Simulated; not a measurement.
Input:

Input:
```yaml
crystal:
  periodic: [false, false, false]
  atoms:
    - {symbol: Hf, position_ang: [-0.11430545, -0.02686156, -0.14475332]}
    - {symbol: O, position_ang: [1.66753911, 0.35492899, -0.30264684]}
    - {symbol: O, position_ang: [-0.63879008, -0.11317493, 1.60542674]}
basis:
  gaussian:
    orbitals: def2-TZVPD
hamiltonian:
  xc: {name: HSE06}
total_charge: -1
magnetization: {spin_polarized: true, initial_magnetization: 1}
output: {forces: true}
```

Problem. What final total energy does it print?

Solution. -198.44550 Eh (HSE06/def2-TZVPD). The basis has 123 functions.
